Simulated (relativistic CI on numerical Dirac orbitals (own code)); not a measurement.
**C to Fl: a trend down a group**

Computed by Dirac-Coulomb-Breit CI, separate exchange-only KLI orbitals for each configuration, model QED, unscaled Slater integrals (own radial code, finite nucleus).

Each species is treated in one configuration, given outside its closed core. Radial values are for the open shell of highest l, unscaled and averaged over j; ζ includes the Breit term. Labels give the leading LS character, summed over repeated terms.

| Ion | Configuration | Its lowest level | LS weight (%) | ζ (cm⁻¹) | g_J | g√(J(J+1)) | Next level | E (cm⁻¹) |
| --- | --- | --- | --- | --- | --- | --- | --- | --- |
| C | 2p2 | 3P_0 | 100 | 30.3 |  | 0.00 | 3P_1 | 16.302 |
| Si | 3p2 | 3P_0 | 100 | 147.2 |  | 0.00 | 3P_1 | 77.969 |
| Ge | 4p2 | 3P_0 | 100 | 890.9 |  | 0.00 | 3P_1 | 517.9 |
| Sn | 5p2 | 3P_0 | 98 | 2224 |  | 0.00 | 3P_1 | 1509.6 |
| Pb | 6p2 | 3P_0 | 89 | 7722 |  | 0.00 | 3P_1 | 7017 |
| Fl | 7p2 | 3P_0 | 75 | 24130 |  | 0.00 | 3P_1 | 26659 |

With one configuration, terms of near-neutral atoms and ions can be 10 to 25 % off, and close levels can change places.

ζ grows 796-fold down the group, which carries the coupling from LS towards jj.

Run times: 6 timed runs behind this took 0.09 to 0.34 s of wall time each (median 0.16 s), on one thread (processor not recorded).
